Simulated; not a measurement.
Species: CH7OSi2 (charge 0, doublet). It need not be the lowest isomer of its formula. 
Structure (B3LYP-D3(BJ)/def2-TZVP minimum search):
```
O
Si 1 1.6391
Si 1 1.6476 2 147.63
H 2 1.4786 1 108.23 3 -174.93
H 2 1.4813 4 109.53 1 120.17
H 2 1.4819 4 109.56 5 119.58
H 3 1.4960 1 108.50 2 51.42
C 3 1.8742 7 110.65 1 -118.68
H 8 1.0907 3 111.26 7 -178.69
H 8 1.0917 9 108.41 3 -121.56
H 8 1.0940 9 108.32 10 -117.52
```
Charge 0, spin multiplicity 2.

Basis-set convergence of Hartree-Fock and CCSD correlation energies (hartree) with the program. Correlated levels leave the core frozen unless marked. Open shells are spin-unrestricted. No spin-orbit coupling. No relativistic terms.

```csv
basis,functions,E(HF),"E(corr, CCSD)"
aug-cc-pV(D+d)Z,173,-694.74757,-0.59691
aug-cc-pV(T+d)Z,363,…,…
```

What belongs in the gaps?


- aug-cc-pV(T+d)Z, E(HF): -694.81588
- aug-cc-pV(T+d)Z, E(corr, CCSD): -0.70104
